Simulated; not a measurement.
Valence configurations of neutral neptunium (all share [Rn]). Method: scalar-relativistic Kohn-Sham, PBEsol, spin-polarised, spherical densities, finite nucleus; open shells are filled with parallel spins first (spin-orbit coupling, left out, can overturn this in heavy ions); Fermi nuclear charge, rms radius 5.7436 fm; computed with a radial shooting solver on a logarithmic mesh with Libxc functionals. Energies are relative to 5f4 6d1 7s2; eigenvalues in eV for spin up.

valence              E (eV)  moment (Bohr magnetons)   e(5f)   e(6d)   e(7p)   e(7s)
5f4 6d1 7s2           0.000                        5  -5.114  -2.684       -  -4.586
5f4 6d1 7s1 7p1       2.258                        7  -6.389  -3.872  -2.057  -5.677
5f5 6d1 7s1          -0.087                        7  -1.517  -1.579       -  -4.005
5f4 7s1 7p2           4.426                        7  -8.748       -  -2.845  -6.802
5f4 6d1 7p2           5.923                        7  -7.692  -4.787  -2.641       -
5f4 6d1 7s1.5 7p0.5   1.225                        6  -5.801  -3.325  -1.710  -5.185
5f3 6d2 7s2           3.572                        5  -8.244  -3.607       -  -5.056
5f4 6d0.5 7s2 7p0.5   0.811                        5  -6.358  -3.521  -1.731  -5.246
5f3.5 6d1.5 7s2       1.509                        5  -6.659  -3.148       -  -4.834

NIST lists [Rn] 5f4 6d1 7s2 as the ground configuration; this level of theory puts 5f5 6d1 7s1 lower, by 0.087 eV. The energies are those of spherical high-spin densities, not of single terms. No valid solution was reached for [Rn] 5f6 7s1.

Time and hardware: 10 timed runs behind this (1 unconverged or failed) lasted 0.33 to 1.9 s of wall time each (median 0.35 s), on one thread (processor not recorded).
